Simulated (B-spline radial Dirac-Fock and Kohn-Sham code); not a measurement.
Core and valence levels of Mt³⁷⁺

System: the Mt³⁷⁺ ion, configuration [Xe] 4f14 5d4 (predicted ground configuration); nuclear rms radius 6.0196 fm (A = 277).

The run's input, task.json:

```json
{"items": [{
  "Z": 109,
  "q": 37,
  "cfg": [[1, 0, 2], [2, 0, 2], [2, 1, 6], [3, 0, 2], [3, 1, 6], [3, 2, 10], [4, 0, 2], [4, 1, 6], [4, 2, 10], [4, 3, 14], [5, 0, 2], [5, 1, 6], [5, 2, 4]],
  "A": 277,
  "rrms": 6.0196,
  "do": ["binding"]
}]}
```

Run with: `python xray_run.py task.json out`

Model: relaxed Dirac-Fock hole states (ΔSCF) with Breit and QED corrections and a finite nucleus. Program: a radial finite-basis atomic code. The model has no electron correlation. Energies are counted from the vacuum level.

All terms are in eV, carry their sign (relaxation lowers the binding energy) and add up to the binding energy; ⟨r⟩ is the mean radius of the orbital in the initial state.

| subshell | −ε (Koopmans) | relaxation | Breit | QED | binding energy | ⟨r⟩ (bohr) |
| --- | --- | --- | --- | --- | --- | --- |
| 1s | 180034.5 | -106.86 | -889.33 | -477.08 | 178561.3 | 0.010 |
| 2s | 37298.6 | -55.97 | -122.93 | -89.19 | 37030.5 | 0.042 |
| 2p1/2 | 36249.0 | -63.61 | -204.54 | -16.55 | 35964.3 | 0.033 |
| 2p3/2 | 26945.9 | -52.61 | -91.08 | -13.23 | 26789.0 | 0.046 |
| 3s | 10903.1 | -26.14 | -26.81 | -20.36 | 10829.8 | 0.112 |
| 3p1/2 | 10410.1 | -28.24 | -44.22 | -4.34 | 10333.3 | 0.104 |
| 3p3/2 | 8152.8 | -22.72 | -18.72 | -3.92 | 8107.5 | 0.126 |
| 3d3/2 | 7398.9 | -26.86 | -18.17 | 1.17 | 7355.0 | 0.108 |
| 3d5/2 | 7001.8 | -25.22 | -12.29 | 0.29 | 6964.6 | 0.114 |
| 4s | 3947.0 | -7.72 | -7.40 | -5.80 | 3926.1 | 0.239 |
| 4p1/2 | 3709.4 | -8.11 | -12.02 | -1.10 | 3688.2 | 0.235 |
| 4p3/2 | 3057.5 | -5.84 | -4.58 | -1.06 | 3046.0 | 0.275 |
| 4d3/2 | 2689.1 | -6.48 | -4.06 | 0.36 | 2679.0 | 0.266 |
| 4d5/2 | 2579.1 | -5.89 | -2.50 | 0.13 | 2570.8 | 0.277 |
| 4f5/2 | 2100.5 | -7.15 | -1.19 | 0.42 | 2092.5 | 0.255 |
| 4f7/2 | 2068.4 | -6.82 | -0.46 | 0.30 | 2061.4 | 0.260 |
| 5s | 1800.9 | -1.19 | -2.46 | -1.87 | 1795.4 | 0.459 |
| 5p1/2 | 1687.2 | -1.24 | -3.79 | -0.33 | 1681.8 | 0.464 |
| 5p3/2 | 1476.5 | -0.84 | -1.45 | -0.34 | 1473.8 | 0.525 |
| 5d | 1292.2 | -0.75 | -0.91 | 0.08 | 1290.6 | 0.555 |

For the deepest level, K (1s), the Breit terms make up -0.498 % of the binding energy, QED -0.267 % and orbital relaxation -0.060 %.

Going to the tabulated ground configuration of the next ion removes an electron from O4,5 (5d), computed at 1290.6 eV. NIST lists 1311 ± 4 eV as the ionisation energy of this species (theoretical), +20.37 eV from the computed value. Where a p, d or f shell is open in either ion the computed value averages over both j values and all terms, while the table refers to the lowest levels; that difference holds spin-orbit splitting (largest in heavy or highly charged ions), term energies where several electrons share open shells, and correlation, and it can reach 10 % or more.
